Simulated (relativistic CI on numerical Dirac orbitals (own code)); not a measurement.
## Mc CVIII: sensitivity of the levels to the model

Base calculation: Dirac-Coulomb-Breit CI, KLI orbitals optimised for each configuration, model QED (radiative potential, 1s self-energy scaled to tabulated hydrogen-like ionisation energies up to Z = 110 and extrapolated), unscaled Slater integrals.

Configuration list (outside the closed core 1s2): 2s²2p⁴, 2s2p⁵, 2p⁶, 2s²2p³3s, 2s²2p³3p, 2s²2p³3d, 2p⁵3s, 2s2p⁴3s, 2p⁵3p, 2s²2p³4s, 2p⁵3d, 2s²2p³4p, 2s²2p²3s², 2s2p⁴3p, 2s²2p³4d, 2s²2p³4f, 2s2p⁴3d, 2s²2p²3s3p, 2s²2p³5s, 2s²2p²3s3d, 2s²2p³5p, 2s²2p²3p², 2s²2p³5d, 2s²2p³5f, 2s²2p³5g, 2s²2p²3p3d, 2s²2p²3d², 2s2p³3s², 2s2p⁴4s, 2s2p³3s3p, 2s2p⁴4p, 2s2p⁴4d, 2s2p⁴4f, 2s2p³3s3d, 2s2p³3p², 2s2p³3p3d. Levels of other configurations are missing.

Variants: (1) P86 correlation estimate; (2) only the first 3 configurations. Shifts of the energy above 2s²2p⁴ ³P2, in eV, for the lowest level and the first level of each name with at least 55 % of one term (blank where a level changes its place among those of its configuration and J or its character, or is not in the variant):

```
        Level     Base  Δ(1)  Δ(2)
   2s²2p⁴ ³P2      0.0   0.0   0.0
   2s²2p⁴ ¹S0    124.6   0.0  +0.3
   2s²2p⁴ ³P1  12954.6   0.0  -4.2
   2s²2p⁴ ¹D2  12961.9   0.0  -4.3
   2s2p⁵ ³P°2  13675.7  -0.1  -2.4
   2s2p⁵ ¹P°1  13849.4  -0.1  -1.7
 2s²2p³3p ³P0  23581.4  +1.2      
2s²2p³3d ³P°0  23711.5  +1.2      
   2s²2p⁴ ³P0  26079.8   0.0  -5.7
   2s2p⁵ ³P°0  26704.5  -0.1  -4.9
   2s2p⁵ ³P°1  26742.5  -0.1  -4.7
      2p⁶ ¹S0  27616.0  -0.2  -2.4
 2s²2p³4p ³P0  31883.2  +1.6      
2s²2p³4d ³P°0  31936.2  +1.7
```

At this charge energies of transitions that change n are usually good to better than 1 %, and those within a shell (Δn = 0) to a few per cent.

Ionisation energy from the two ground configurations alone: base 42406.4 eV.

LS names give the leading component of a level, which can be under half, so a name can repeat, a term be missing and a line seem to break the LS rules.

Time and hardware: 3 timed runs behind this took 0.06 to 5.2 s of wall time each, on one thread (processor not recorded).
